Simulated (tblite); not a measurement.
C₅H₆Br₂ (charge +1 and doublet state).
Bonds: Br1–C2, C2–C3, C3–C4, C4–C5, C5–C6, C6–Br7, C2–C6. Hydrogens: H8, H9 on C3; H10, H11 on C4; H12, H13 on C5.

Computed with GFN2-xTB (tblite), gas phase: L-BFGS steps from a force-field or distance-geometry start until the largest atomic force falls under 0.01 eV/Å.

At the end of the run (lengths in Å): C2–C6 1.379, C6–Br7 1.853, C4–C5 1.534, C2–C3 1.478, C4–H10 1.090, Br1–C2 1.853, C3–C4 1.534, C2–C3–C4 105.4°, Br1–C2–C6 124.8°, Br1–C2–C3 123.8°, C3–C4–C5 106.4°, Br1–C2–C3–C4 -179°, C2–C3–C4–C5 -2°, C3–C4–C5–C6 2°, H12–C5–C4–C3 -119°, H10–C4–C5–C6 -119°.

Task: These geometries were met on the way; a selection of coordinates is given. Order them by energy above the end point, lowest first.
A. C2–C6 1.382, C6–Br7 1.851, C4–C5 1.530, C2–C3 1.478, C4–H10 1.092, Br1–C2 1.849, C3–C4 1.530, C2–C3–C4 104.3°, Br1–C2–C6 124.6°, Br1–C2–C3 124.4°, C3–C4–C5 106.0°, Br1–C2–C3–C4 -167°, C2–C3–C4–C5 -18°, C3–C4–C5–C6 18°, H12–C5–C4–C3 -101°, H10–C4–C5–C6 -100°
B. C2–C6 1.382, C6–Br7 1.856, C4–C5 1.525, C2–C3 1.482, C4–H10 1.088, Br1–C2 1.853, C3–C4 1.521, C2–C3–C4 104.6°, Br1–C2–C6 127.2°, Br1–C2–C3 122.6°, C3–C4–C5 104.2°, Br1–C2–C3–C4 -168°, C2–C3–C4–C5 -24°, C3–C4–C5–C6 24°, H12–C5–C4–C3 -92°, H10–C4–C5–C6 -91°
C. C2–C6 1.421, C6–Br7 1.829, C4–C5 1.511, C2–C3 1.496, C4–H10 1.105, Br1–C2 1.838, C3–C4 1.540, C2–C3–C4 101.5°, Br1–C2–C6 128.4°, Br1–C2–C3 120.8°, C3–C4–C5 106.8°, Br1–C2–C3–C4 -170°, C2–C3–C4–C5 -28°, C3–C4–C5–C6 28°, H12–C5–C4–C3 -90°, H10–C4–C5–C6 -90°
D. C2–C6 1.381, C6–Br7 1.851, C4–C5 1.535, C2–C3 1.482, C4–H10 1.093, Br1–C2 1.851, C3–C4 1.534, C2–C3–C4 104.1°, Br1–C2–C6 125.4°, Br1–C2–C3 124.0°, C3–C4–C5 104.6°, Br1–C2–C3–C4 -166°, C2–C3–C4–C5 -23°, C3–C4–C5–C6 23°, H12–C5–C4–C3 -93°, H10–C4–C5–C6 -94°
E. C2–C6 1.388, C6–Br7 1.849, C4–C5 1.527, C2–C3 1.487, C4–H10 1.096, Br1–C2 1.853, C3–C4 1.530, C2–C3–C4 102.7°, Br1–C2–C6 128.4°, Br1–C2–C3 120.7°, C3–C4–C5 105.4°, Br1–C2–C3–C4 -169°, C2–C3–C4–C5 -27°, C3–C4–C5–C6 27°, H12–C5–C4–C3 -91°, H10–C4–C5–C6 -90°

Result: A (0.018 eV), D (0.034 eV), B (0.058 eV), E (0.104 eV), C (0.168 eV).

```
step  E above end (eV)  rms distance from the end, all atoms (Å)  largest force (eV/Å)  rms shift of all bonds from the end (Å)
  23             0.018                                     0.226                 0.117                                    0.003
  10             0.034                                     0.306                 0.106                                    0.003
   4             0.058                                     0.318                 0.234                                    0.006
   1             0.104                                     0.323                 0.379                                    0.007
   0             0.168                                     0.324                 1.427                                    0.017
```

Rows stand in the order of the answer.

The GFN2-xTB geometry optimisation behind this (13 atoms in its input) needed 0.26 s on one thread of Arm Neoverse V2, with a peak memory of 0.18 GiB. The host was shared, so the time is rough.
